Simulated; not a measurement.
Values are calculated unless marked as measured or tabulated.
As4+, 29 electrons, occupied as [Ne] 3s2 3p4 3d10 4s1 4d2 (not the ground configuration). Code: a radial shooting solver on a logarithmic mesh with Libxc functionals. Model: scalar-relativistic Kohn-Sham, SOGGA, spin-polarised, spherical densities, point nucleus; open shells are filled with parallel spins first.

X-ray form factor f0, the Fourier transform of the density (f0(0) = 29):

| sin(theta)/lambda (1/angstrom) | f0 (electrons) |
|---|---|
| 0.05 | 28.629 |
| 0.1 | 27.623 |
| 0.15 | 26.236 |
| 0.2 | 24.718 |
| 0.25 | 23.221 |
| 0.3 | 21.797 |
| 0.4 | 19.144 |
| 0.5 | 16.677 |
| 0.6 | 14.428 |
| 0.8 | 10.844 |
| 1 | 8.526 |
| 1.25 | 6.871 |
| 1.5 | 5.899 |
| 2 | 4.530 |

Cost: the run behind this took 0.18 s (wall time) on one thread (processor not recorded).
